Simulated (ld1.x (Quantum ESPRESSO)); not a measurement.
No: TM pseudisation with PBE, scalar-relativistic reference atom.

ld1.x (Quantum ESPRESSO) 7.5 was run on this input:

```
&input
   title='No', zed=102., rel=1, dft='PBE', iswitch=3,
   config='[Rn] 5f14 6d0 7s1 7p0',
   nld=4, rlderiv=3.75, eminld=-4.0, emaxld=5.0, deld=0.02
 /
 &inputp
   pseudotype=2, tm=.true., lloc=1,
   nlcc=.true., rcore=0.85,
   file_pseudopw='No.UPF', file_wfcaegen='ae.wfc', file_wfcncgen='nc.wfc', file_beta='beta', file_chi='chi'
 /
4
7S  1  0   1.00   0.00  2.95  2.95  0.0
6D  3  2   0.00   0.00  3.45  3.45  0.0
5F  4  3  14.00   0.00  1.10  1.10  0.0
6P  2  1   6.00   0.00  1.85  1.85  0.0
 &test
   configts(1)='5f14 6p6 6d0 7s1 7p0'
 /
```

Command:

```bash
ld1.x < No.in > No.out
```

The program printed (shortened: banner, matrices, multipoles, cross overlaps and the repeated all-electron block are left out):

```
Program LD1 v.7.5
     --------------------------- All-electron run ----------------------------

     No
     scalar relativistic calculation

     atomic number is102.00
     dft =PBE   lsd =0 sic =0 latt =0  beta=0.20 tr2=1.0E-14
     Exchange-correlation= PBE
                           (   1   4   3   4   0   0   0)
     mesh =1299 r(mesh) =  99.48702 a.u. xmin = -7.00 dx = 0.01250
     1 Ry =  13.60569312 eV, c = 137.03599908

     n l     nl                  e(Ry)          e(Ha)          e(eV)
     1 0     1S 1( 2.00)    -11060.2358     -5530.1179   -150482.1742
     2 0     2S 1( 2.00)     -2155.1138     -1077.5569    -29321.8166
     2 1     2P 1( 6.00)     -1709.5943      -854.7971    -23260.2153
     3 0     3S 1( 2.00)      -561.4417      -280.7208     -7638.8033
     3 1     3P 1( 6.00)      -440.7901      -220.3950     -5997.2548
     4 0     4S 1( 2.00)      -151.4093       -75.7047     -2060.0291
     4 1     4P 1( 6.00)      -112.2556       -56.1278     -1527.3149
     3 2     3D 1(10.00)      -353.8051      -176.9025     -4813.7634
     5 0     5S 1( 2.00)       -35.3404       -17.6702      -480.8304
     5 1     5P 1( 6.00)       -22.7357       -11.3679      -309.3354
     4 2     4D 1(10.00)       -79.1003       -39.5501     -1076.2139
     6 0     6S 1( 2.00)        -5.2237        -2.6119       -71.0723
     5 2     5D 1(10.00)       -11.2831        -5.6415      -153.5144
     4 3     4F 1(14.00)       -46.0037       -23.0018      -625.9121
     6 1     6P 1( 6.00)        -2.3994        -1.1997       -32.6448
     5 3     5F 1(14.00)        -0.9410        -0.4705       -12.8028
     6 2     6D 1( 0.00)        -0.4398        -0.2199        -5.9835
     7 0     7S 1( 1.00)        -0.7198        -0.3599        -9.7928
     7 1     7P 1( 0.00)        -0.3790        -0.1895        -5.1564

     final scf error:  3.6E-15 reached in  26 iterations

     Etot =  -73184.469915 Ry,  -36592.234958 Ha, -995725.439036 eV

     Ekin =   91092.973608 Ry,   45546.486804 Ha, 1239383.044570 eV
     Encl = -189907.511574 Ry,  -94953.755787 Ha,-2583823.324232 eV
     Eh   =   26774.277800 Ry,   13387.138900 Ha,  364282.607338 eV
     Exc  =   -1144.209749 Ry,    -572.104874 Ha,  -15567.766713 eV

     normalization and overlap integrals

     s(1S/1S) =  1.000000  <r> =   0.0116  <r2> =    0.0002  r(max) =   0.0066
     s(2S/2S) =  1.000000  <r> =   0.0486  <r2> =    0.0028  r(max) =   0.0408
     s(2P/2P) =  1.000000  <r> =   0.0469  <r2> =    0.0027  r(max) =   0.0360
     s(3S/3S) =  1.000000  <r> =   0.1258  <r2> =    0.0182  r(max) =   0.1165
     s(3P/3P) =  1.000000  <r> =   0.1329  <r2> =    0.0205  r(max) =   0.1225
     s(4S/4S) =  1.000000  <r> =   0.2698  <r2> =    0.0821  r(max) =   0.2592
     s(4P/4P) =  1.000000  <r> =   0.2959  <r2> =    0.0994  r(max) =   0.2830
     s(3D/3D) =  1.000000  <r> =   0.1216  <r2> =    0.0173  r(max) =   0.1003
     s(5S/5S) =  1.000000  <r> =   0.5447  <r2> =    0.3316  r(max) =   0.5221
     s(5P/5P) =  1.000000  <r> =   0.6213  <r2> =    0.4332  r(max) =   0.5916
     s(4D/4D) =  1.000000  <r> =   0.3057  <r2> =    0.1073  r(max) =   0.2830
     s(6S/6S) =  1.000000  <r> =   1.2035  <r2> =    1.6209  r(max) =   1.0915
     s(5D/5D) =  1.000000  <r> =   0.7161  <r2> =    0.5825  r(max) =   0.6538
     s(4F/4F) =  1.000000  <r> =   0.2945  <r2> =    0.1006  r(max) =   0.2435
     s(6P/6P) =  1.000000  <r> =   1.5603  <r2> =    2.7553  r(max) =   1.3499
     s(5F/5F) =  1.000000  <r> =   1.0541  <r2> =    1.3847  r(max) =   0.7886
     s(6D/6D) =  1.000000  <r> =   3.0714  <r2> =   11.3720  r(max) =   2.1980
     s(7S/7S) =  1.000000  <r> =   3.4086  <r2> =   13.0902  r(max) =   2.9301
     s(7P/7P) =  1.000000  <r> =   4.9022  <r2> =   27.0376  r(max) =   4.2632

     ------------------------ End of All-electron run ------------------------

     --------------------- Generating NC pseudopotential ---------------------

      Generating local pot.: lloc=1, matching radius rcloc =   1.8500

      Computing core charge for nlcc:

       r > 0.85 : true rho core
       r < 0.85 : rho core = a sin(br)/r    a=  45.89  b=   3.05

      Integrated core pseudo-charge :  18.74

      Wfc   7S  rcut= 2.930  Using Troullier-Martins method

      Wfc   6D  rcut= 3.490  Using Troullier-Martins method

      Wfc   5F  rcut= 1.105  Using Troullier-Martins method

     ------------------- End of pseudopotential generation -------------------

     Computing logarithmic derivative in   3.73892

       Warning: n=3, l=1 expected 1 nodes, found 0
       Setting wfc to zero for this iteration
       (This warning will only be printed once per wavefunction)

     Computing logarithmic derivative in   3.73892
     Computing the partial wave expansion
     R is outside the sphere for l=    0 j= 0.00
       no projector for channel:   1
     R is outside the sphere for l=    2 j= 0.00
     R is outside the sphere for l=    3 j= 0.00

     ---------------------- Testing the pseudopotential ----------------------

     No
     scalar relativistic calculation

     atomic number is102.00   valence charge is 22.00
     dft =PBE   lsd =0 sic =0 latt =0  beta=0.20 tr2=1.0E-14
     mesh =1299 r(mesh) =  99.48702 xmin = -7.00 dx = 0.01250

     n l     nl             e AE (Ry)        e PS (Ry)    De AE-PS (Ry)
     4 3     5F   1(14.00)       -0.94099       -0.94093       -0.00006
     2 1     6P   1( 6.00)       -2.39935       -2.39936        0.00001
     3 2     6D   1( 0.00)       -0.43978       -0.43978        0.00000
     1 0     7S   1( 1.00)       -0.71975       -0.71975        0.00000
     3 1     7P   1( 0.00)       -0.37899       -0.37899        0.00000

     eps = 6.5E-15  iter = 13

     Etot =  -73184.469915 Ry,  -36592.234958 Ha, -995725.439036 eV
     Etotps =  -383.344145 Ry,    -191.672073 Ha,   -5215.662801 eV

     Ekin =     303.288977 Ry,     151.644489 Ha,    4126.456753 eV
     Encl =    -678.478528 Ry,    -339.239264 Ha,   -9231.170648 eV
     Ehrt =     313.859432 Ry,     156.929716 Ha,    4270.275110 eV
     Ecxc =     -92.227722 Ry,     -46.113861 Ha,   -1254.822081 eV
     (Ecc =     -46.636785 Ry,     -23.318393 Ha,    -634.525786 eV)
     Epseu=    -229.786304 Ry,    -114.893152 Ha,   -3126.401934 eV

     ---------------------- End of pseudopotential test ----------------------
```

Note: ghost state, extra bound levels that the all-electron valence spectrum of the same l lacks: s at -5.9 eV. A true bound ghost makes a file unfit for plane-wave use.

Generation and configuration tests took about 3.5 s on one core of a shared server CPU.

Transferability test of the new file with ld1.x, input:

```
&input
   title='No', zed=102., rel=1, dft='PBE', iswitch=2,
   config='[Rn] 5f14 6d0 7s1 7p0'
 /
 &test
   file_pseudo='No.UPF', nconf=8,
   configts(1)='5f14 6p6 6d0 7s1 7p0',
   configts(2)='5f14 6p6 6d0 7s2 7p0',
   configts(3)='5f14 6p6 6d0 7s0 7p0',
   configts(4)='5f13 6p6 6d0 7s0 7p0',
   configts(5)='5f14 6p6 6d0 7s1 7p1',
   configts(6)='5f14 6p5 6d0 7s2 7p0',
   configts(7)='5f13 6p6 6d1 7s1 7p0',
   configts(8)='5f14 6p6 6d0.5 7s1.5 7p0'
 /
```

```bash
ld1.x < No.test.in > No.test.out
```

Pseudopotential blocks of its output, shortened (energy terms left out; the distinct warnings before each block abridged to one line each):

```
     Warning: n=3, l=1 expected 1 nodes, found 0
     ---------------------- Testing the pseudopotential ----------------------

     n l     nl             e AE (Ry)        e PS (Ry)    De AE-PS (Ry)
     4 3     5F   1(14.00)       -0.94099       -0.94093       -0.00006
     2 1     6P   1( 6.00)       -2.39935       -2.39936        0.00001
     3 2     6D   1( 0.00)       -0.43978       -0.43978        0.00000
     1 0     7S   1( 1.00)       -0.71975       -0.71975        0.00000
     3 1     7P   1( 0.00)       -0.37899       -0.37899        0.00000

     eps = 2.8E-15  iter = 12

     Etot =  -73184.469915 Ry,  -36592.234958 Ha, -995725.439035 eV
     Etotps =  -383.344145 Ry,    -191.672073 Ha,   -5215.662798 eV

     ---------------------- End of pseudopotential test ----------------------

          Warning: convergence not achieved
     Warning: n=1, l=0 expected 0 nodes, found 1
     Warning: n=2, l=1 expected 0 nodes, found 1
     Warning: n=3, l=2 expected 0 nodes, found 4
     ---------------------- Testing the pseudopotential ----------------------

     n l     nl             e AE (Ry)        e PS (Ry)    De AE-PS (Ry)
     4 3     5F   1(14.00)       -0.42470       -0.00000       -0.42470  !
     2 1     6P   1( 6.00)       -1.88174       -0.00000       -1.88174  !
     3 2     6D   1( 0.00)       -0.01832       -0.01832        0.00000
     1 0     7S   1( 2.00)       -0.30336       -0.39368        0.09032  !
     3 1     7P   1( 0.00)       -0.05794       -0.05794        0.00000

     eps = 7.4E-01  iter =201

     Etot =  -73184.975892 Ry,  -36592.487946 Ha, -995732.323202 eV
     Etotps =   -66.070618 Ry,     -33.035309 Ha,    -898.936559 eV
     dEtot_ae =      -0.505977 Ry
     dEtot_ps =     317.273527 Ry,   Delta E=    -317.779504 Ry

     ---------------------- End of pseudopotential test ----------------------

          ---------------------- Testing the pseudopotential ----------------------

     n l     nl             e AE (Ry)        e PS (Ry)    De AE-PS (Ry)
     4 3     5F   1(14.00)       -1.53817       -1.53096       -0.00722  !
     2 1     6P   1( 6.00)       -2.99536       -2.99335       -0.00201
     3 2     6D   1( 0.00)       -0.94815       -0.94841        0.00026
     1 0     7S   1( 0.00)       -1.18769       -1.19168        0.00399
     3 1     7P   1( 0.00)       -0.74325       -0.74325        0.00000

     eps = 6.1E-15  iter = 10

     Etot =  -73183.518782 Ry,  -36591.759391 Ha, -995712.498206 eV
     Etotps =  -382.391804 Ry,    -191.195902 Ha,   -5202.705538 eV
     dEtot_ae =       0.951133 Ry
     dEtot_ps =       0.952341 Ry,   Delta E=      -0.001208 Ry

     ---------------------- End of pseudopotential test ----------------------

          ---------------------- Testing the pseudopotential ----------------------

     n l     nl             e AE (Ry)        e PS (Ry)    De AE-PS (Ry)
     4 3     5F   1(13.00)       -2.69602       -2.70048        0.00446
     2 1     6P   1( 6.00)       -4.01448       -4.01300       -0.00148
     3 2     6D   1( 0.00)       -1.73706       -1.73018       -0.00688  !
     1 0     7S   1( 0.00)       -1.85494       -2.23275        0.37781  !
     3 1     7P   1( 0.00)       -1.27734       -0.39606       -0.88128  !

     eps = 2.3E-15  iter = 12

     Etot =  -73181.408509 Ry,  -36590.704255 Ha, -995683.786483 eV
     Etotps =  -380.287359 Ry,    -190.143679 Ha,   -5174.073102 eV
     dEtot_ae =       3.061406 Ry
     dEtot_ps =       3.056786 Ry,   Delta E=       0.004620 Ry

     ---------------------- End of pseudopotential test ----------------------

          BEWARE! Errors in PS-KS equations
     ---------------------- Testing the pseudopotential ----------------------

     n l     nl             e AE (Ry)        e PS (Ry)    De AE-PS (Ry)
     4 3     5F   1(14.00)       -0.57762       -0.94093        0.36331  !
     2 1     6P   1( 6.00)       -2.03583       -2.39936        0.36353  !
     3 2     6D   1( 0.00)       -0.11303       -0.11303        0.00000
     1 0     7S   1( 1.00)       -0.39548       -0.71975        0.32427  !
     3 1     7P   1( 1.00)       -0.12073       -0.12073        0.00000

     eps = 7.7E-15  iter = 19

     Etot =  -73184.715926 Ry,  -36592.357963 Ha, -995728.786185 eV
     Etotps =  -383.464875 Ry,    -191.732437 Ha,   -5217.305408 eV
     dEtot_ae =      -0.246011 Ry
     dEtot_ps =      -0.120730 Ry,   Delta E=      -0.125281 Ry

     ---------------------- End of pseudopotential test ----------------------

          ---------------------- Testing the pseudopotential ----------------------

     n l     nl             e AE (Ry)        e PS (Ry)    De AE-PS (Ry)
     4 3     5F   1(14.00)       -1.26719       -1.18873       -0.07847  !
     2 1     6P   1( 5.00)       -2.68431       -2.62427       -0.06004  !
     3 2     6D   1( 0.00)       -0.59069       -0.55766       -0.03303  !
     1 0     7S   1( 2.00)       -0.83036       -0.81056       -0.01980  !
     3 1     7P   1( 0.00)       -0.43548       -0.43548        0.00000

     eps = 3.0E-15  iter = 21

     Etot =  -73182.707074 Ry,  -36591.353537 Ha, -995701.454363 eV
     Etotps =  -381.588310 Ry,    -190.794155 Ha,   -5191.773446 eV
     dEtot_ae =       1.762841 Ry
     dEtot_ps =       1.755835 Ry,   Delta E=       0.007006 Ry

     ---------------------- End of pseudopotential test ----------------------

          ---------------------- Testing the pseudopotential ----------------------

     n l     nl             e AE (Ry)        e PS (Ry)    De AE-PS (Ry)
     4 3     5F   1(13.00)       -1.31229       -1.20670       -0.10559  !
     2 1     6P   1( 6.00)       -2.64958       -2.56506       -0.08452  !
     3 2     6D   1( 1.00)       -0.54620       -0.50377       -0.04243  !
     1 0     7S   1( 1.00)       -0.79389       -0.77226       -0.02163  !
     3 1     7P   1( 0.00)       -0.41586       -0.41586        0.00000

     eps = 7.6E-15  iter = 16

     Etot =  -73183.832663 Ry,  -36591.916332 Ha, -995716.768779 eV
     Etotps =  -382.725046 Ry,    -191.362523 Ha,   -5207.239522 eV
     dEtot_ae =       0.637252 Ry
     dEtot_ps =       0.619099 Ry,   Delta E=       0.018153 Ry

     ---------------------- End of pseudopotential test ----------------------

          ---------------------- Testing the pseudopotential ----------------------

     n l     nl             e AE (Ry)        e PS (Ry)    De AE-PS (Ry)
     4 3     5F   1(14.00)       -0.44459       -0.45018        0.00559  !
     2 1     6P   1( 6.00)       -1.90194       -1.90509        0.00315
     3 2     6D   1( 0.50)       -0.03576       -0.03618        0.00043
     1 0     7S   1( 1.50)       -0.32024       -0.32086        0.00062
     3 1     7P   1( 0.00)       -0.07359       -0.07359        0.00000

     eps = 2.3E-15  iter = 20

     Etot =  -73184.833861 Ry,  -36592.416931 Ha, -995730.390772 eV
     Etotps =  -383.708930 Ry,    -191.854465 Ha,   -5220.625947 eV
     dEtot_ae =      -0.363946 Ry
     dEtot_ps =      -0.364785 Ry,   Delta E=       0.000839 Ry

     ---------------------- End of pseudopotential test ----------------------
```
